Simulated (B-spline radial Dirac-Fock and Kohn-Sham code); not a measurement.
**Form factor and incoherent scattering function of Fr²⁺**

System: the Fr²⁺ ion, [Xe] 4f14 5d10 6s2 6p5.

Model: Dirac-Fock densities. Program: a B-spline atomic structure program. f₀ is the Fourier transform of the spherical electron density, S the Waller-Hartree incoherent function, and s = sin θ/λ. The electron scattering factor follows from the Mott-Bethe formula f_e = 0.023934 Å⁻¹·(Z − f₀)/s².

```tsv
s (Å⁻¹)	f₀	S	f_e (Å)
0	85.000	0.000	–
0.05	83.970	1.059	29.007
0.1	81.172	3.630	13.949
0.15	77.295	6.683	10.324
0.2	73.049	9.708	8.348
0.25	68.904	12.571	6.930
0.3	65.057	15.193	5.835
0.35	61.527	17.547	4.977
0.4	58.271	19.700	4.297
0.45	55.242	21.739	3.754
0.5	52.411	23.718	3.311
0.6	47.298	27.528	2.640
0.7	42.883	31.091	2.155
0.8	39.091	34.355	1.792
0.9	35.805	37.279	1.513
1	32.902	39.851	1.295
1.1	30.294	42.114	1.122
1.2	27.927	44.141	0.982
1.4	23.844	47.738	0.771
1.6	20.608	50.954	0.621
1.8	18.164	53.897	0.508
2	16.374	56.604	0.423
2.5	13.543	62.338	0.281
3	11.465	66.551	0.201
3.5	9.531	69.578	0.151
4	7.870	71.863	0.118
5	5.757	75.185	0.078
6	4.768	77.492	0.055
```

f₀ starts at the number of electrons, 85, and has fallen to half at s ≈ 0.71 Å⁻¹. The sum of ⟨r²⟩ over the electrons is 57.35 bohr². For an ion f_e diverges as s goes to zero, because of the net charge.

Values without a named source are computed, but for edge energies of neutral atoms, which are taken from tables.
